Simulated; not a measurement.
`O[SiH2]C[SiH](O)O` + H–F → `O[SiH2]C[SiH](O)F` + H₂O  (ligand exchange at the Si–O bond)

Program: an electronic-structure code. Geometries: PBE0-D4/def2-TZVP. ΔE: electronic, gas phase. CCSD(T)/CBS adds triple-zeta CCSD(T) − MP2 to the extrapolated MP2 energy (def2 sets, frozen cores). This one scheme is used for every species. DFT in def2-TZVPP. B3LYP here is the variant with VWN-RPA as its local correlation; programs differ in this. Each species was taken in one conformer, which may not be the lowest.

`O[SiH2]C[SiH](O)O`:

Cartesian coordinates in Å:
```
O -0.234 -0.200 2.063
Si -0.742 -1.277 0.897
C -0.780 -0.318 -0.686
Si 0.765 0.665 -1.056
O 0.214 2.122 -1.585
O 1.742 0.795 0.254
H -0.267 -0.484 2.977
H -2.080 -1.811 1.278
H 0.200 -2.427 0.814
H -1.619 0.385 -0.653
H -0.974 -1.010 -1.513
H 1.607 0.033 -2.102
H 0.873 2.786 -1.797
H 1.295 0.740 1.108
```

H–F:

Z-matrix (Å, degrees):
```
F
H 1 0.920
```

`O[SiH2]C[SiH](O)F`:

Z-matrix (Å, degrees):
```
Si
C 1 1.857
O 1 1.666 2 105.2
H 1 1.489 2 112.2 3 119.0
H 1 1.487 2 111.4 3 -119.4
Si 2 1.861 1 114.2 3 42.5
H 2 1.096 1 108.9 3 -78.3
H 2 1.096 1 108.7 3 165.0
H 3 0.958 1 118.1 2 -179.6
O 6 1.626 2 111.0 1 -55.0
F 6 1.602 2 106.5 1 66.0
H 6 1.477 2 114.1 1 -176.6
H 10 0.967 6 113.9 2 35.8
```

H₂O:

Z-matrix (Å, degrees):
```
O
H 1 0.960
H 1 0.960 2 105.1
```

| level | ΔE (kJ/mol) |
| --- | --- |
| PBE-D4 | -48.5 |
| r2SCAN-D4 | -52.2 |
| B3LYP-D4 | -51.6 |
| ωB97M-V | -51.1 |
| B2PLYP | -52.5 |
| PBE0 | -50.1 |
| CCSD/def2-TZVPP | -50.8 |
| SCS-MP2/def2-QZVPP | -51.5 |

Task: What does CCSD(T)/CBS give? (Estimate.)

Result: Computed: -50.8 kJ/mol. The listed levels differ from it by 2.3, -1.4, -0.8, -0.3, -1.7, 0.7, 0.0, -0.7 kJ/mol.

Largest T1 diagnostic among the species: 0.011.

In def2-TZVPP, CCSD(T) changes the Hartree–Fock value by +8.8 kJ/mol (the triples alone add +1.4 kJ/mol) and MP2 changes it by +10.6 kJ/mol.

CCSD(T)/CBS has its own doubt, a few kJ/mol and more with outer-core shells, so smaller differences from it don't rank the levels.

Wall-clock times of runs on species here (2 to 14 atoms): B97M-V/def2-TZVPP single point (2 runs), 0.45 to 0.55 s each on 2 threads; PBE0-D4/def2-TZVPP single point (4 runs), 0.15 to 4.8 s each on 2 threads, plus one NVIDIA H100 GPU for 2 of the runs; wB97M-V/def2-TZVPP single point (4 runs), 0.55 to 6 s each on 2 threads, plus one NVIDIA H100 GPU for 2 of the runs; PBE0-D4/def2-TZVP relaxation (4 runs), 0.76 to 51 s each on 2 threads, plus one NVIDIA H100 GPU for 2 of the runs. The processor was AMD EPYC 7R13 (where recorded). Some hosts and some GPUs were shared, and the program was a development build.
